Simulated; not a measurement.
Geometry optimisation, DFT LDA, scalar-relativistic, plane waves, PAW.

input.yaml

```yaml
crystal:
  lattice:
    - [9.864, 0.0, 0.0]
    - [-4.932, 8.542475, 0.0]
    - [0.0, 0.0, 11.0]
  atoms:
    - { symbol: C, position: [0.0, 0.0, 0.0909091] }
    - { symbol: C, position: [0.1666667, 0.0833333, 0.0909091] }
    - { symbol: C, position: [0.0, 0.25, 0.0909091] }
    - { symbol: C, position: [0.1666667, 0.3333333, 0.0909091] }
    - { symbol: C, position: [0.0, 0.5, 0.0909091] }
    - { symbol: C, position: [0.1666667, 0.5833333, 0.0909091] }
    - { symbol: C, position: [0.0, 0.75, 0.0909091] }
    - { symbol: C, position: [0.1666667, 0.8333333, 0.0909091] }
    - { symbol: C, position: [0.25, 0.0, 0.0909091] }
    - { symbol: C, position: [0.4166667, 0.0833333, 0.0909091] }
    - { symbol: C, position: [0.25, 0.25, 0.0909091] }
    - { symbol: C, position: [0.4166667, 0.3333333, 0.0909091] }
    - { symbol: C, position: [0.25, 0.5, 0.0909091] }
    - { symbol: C, position: [0.4166667, 0.5833333, 0.0909091] }
    - { symbol: C, position: [0.25, 0.75, 0.0909091] }
    - { symbol: C, position: [0.4166667, 0.8333333, 0.0909091] }
    - { symbol: C, position: [0.5, 0.0, 0.0909091] }
    - { symbol: C, position: [0.6666667, 0.0833333, 0.0909091] }
    - { symbol: C, position: [0.5, 0.25, 0.0909091] }
    - { symbol: C, position: [0.6666667, 0.3333333, 0.0909091] }
    - { symbol: C, position: [0.5, 0.5, 0.0909091] }
    - { symbol: C, position: [0.6666667, 0.5833333, 0.0909091] }
    - { symbol: C, position: [0.5, 0.75, 0.0909091] }
    - { symbol: C, position: [0.6666667, 0.8333333, 0.0909091] }
    - { symbol: C, position: [0.75, 0.0, 0.0909091] }
    - { symbol: C, position: [0.9166667, 0.0833333, 0.0909091] }
    - { symbol: C, position: [0.75, 0.25, 0.0909091] }
    - { symbol: C, position: [0.9166667, 0.3333333, 0.0909091] }
    - { symbol: C, position: [0.75, 0.5, 0.0909091] }
    - { symbol: C, position: [0.9166667, 0.5833333, 0.0909091] }
    - { symbol: C, position: [0.75, 0.75, 0.0909091] }
    - { symbol: C, position: [0.9166667, 0.8333333, 0.0909091] }
    - { symbol: Fe, position: [0.4713553, 0.6069664, 0.2809091], spin: 1.0 }
magnetization:
  spin_polarized: true
basis:
  ecutwfc: 420.0
kpoints:
  mp_grid: { grid: [2, 2, 1] }
hamiltonian:
  xc: lda
scf:
  occupations: { method: fermi_dirac, width: 0.02 }
  lower_state_search: "off"
relax:
  f_tol: 0.03
  max_steps: 60
  adjacent_minimum: "off"
```

Run as:

```bash
$ dft run input.yaml --threads 4 --pin off --max-ram 10240MiB --backend cpu --events-out ev --progress --plain --runs-dir out
```

Problem. Where does it end, and by what steps?

Solution. The run converged. Limits of this set-up: coarse k mesh, slab without dipole correction, a typed lattice constant that wasn't relaxed here. After 9 steps the energy has fallen by 1.246 eV; Fe33 moved furthest, 1.13 Å. Joined: C22–Fe33 (2.93 → 2.05 Å), C24–Fe33 (2.96 → 2.05 Å), C31–Fe33 (3.17 → 2.05 Å).

```
step  energy less start (eV)  largest force component (eV/Å)  accepted
   0                  0.0000                           0.687       yes
   1                 -0.0596                           0.604       yes
   2                 -0.2144                           0.916       yes
   3                 -0.4876                           1.037       yes
   4                 -0.7741                           1.102       yes
   5                 -1.0482                           0.824       yes
   6                 -1.2225                           0.393       yes
   7                 -1.2458                           0.031       yes
   8                 -1.2458                           0.030       yes
   9                 -1.2461                           0.007       yes
```

```xyz
33
Lattice="9.8640 0.0000 0.0000 -4.9320 8.5425 0.0000 0.0000 0.0000 11.0000" Properties=species:S:1:pos:R:3
C -0.020 -0.014 1.027
C 1.210 0.696 1.028
C -1.259 2.121 1.028
C -0.029 2.831 1.026
C -2.491 4.254 1.027
C -1.261 4.964 1.026
C -3.720 6.395 1.027
C -2.491 7.105 1.028
C 2.441 -0.015 1.028
C 3.673 0.695 1.027
C 1.210 2.115 1.027
C 2.442 2.812 1.025
C -0.042 4.246 1.025
C 1.197 4.961 0.991
C -1.261 6.395 1.027
C -0.042 7.113 1.025
C 4.903 -0.014 1.027
C 6.142 0.701 1.027
C 3.673 2.115 1.027
C 4.912 2.831 1.027
C 2.441 4.242 0.991
C 3.686 4.961 0.992
C 1.197 6.398 0.991
C 2.441 7.117 0.992
C 7.373 0.004 1.025
C 8.605 0.701 1.027
C 6.142 2.121 1.028
C 7.374 2.832 1.028
C 4.925 4.246 1.025
C 6.144 4.964 1.027
C 3.686 6.398 0.992
C 4.925 7.113 1.026
Fe 2.441 5.679 2.448
```

Whether the end is a true minimum wasn't checked by a vibrational analysis.

Time of the run: 48 s on 4 threads of AMD EPYC 9R45 96-Core Processor (Zen 5), on a shared host, peak memory 2.4 GiB.
